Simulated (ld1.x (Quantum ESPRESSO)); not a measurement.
# PBE PAW dataset for F, scalar-relativistic all-electron reference.

fluorine (F), PAW, made with ld1.x (Quantum ESPRESSO) 7.5 (PBE, scalar-relativistic). Core [He], reference 2s2 2p3 (charge +2). Waves: 2s (bound): rcut 0.45, rcutus 0.50 bohr; 2s channel at -3.1 Ry: rcut 0.45, rcutus 0.50 bohr; 2p (bound): rcut 1.60, rcutus 1.80 bohr; 2p channel at 0.75 Ry: rcut 1.60, rcutus 1.80 bohr; 3d channel at 0.3 Ry: rcut 1.15, rcutus 1.55 bohr; 3d channel at 0.75 Ry: rcut 1.15, rcutus 1.55 bohr. Local part: all-electron potential smoothed inside 1.70 bohr (lloc = -1). Core correction: Bessel-smoothed model core inside 0.45 bohr. Augmentation charge: BESSEL, radius 0.50 bohr.

**Question.** Does this generation succeed?

**Answer.** No. ld1.x (Quantum ESPRESSO) 7.5 stopped with "run_pseudo: Errors in PS-KS equation": the pseudo-atom solver did not find the valence states with the expected number of nodes, which is the usual sign of a ghost state. Before that it printed "Warning: n=1, l=0 expected 0 nodes, found 1".

The calculation behind this lasted 0.59 s of wall time on one thread (processor not recorded).
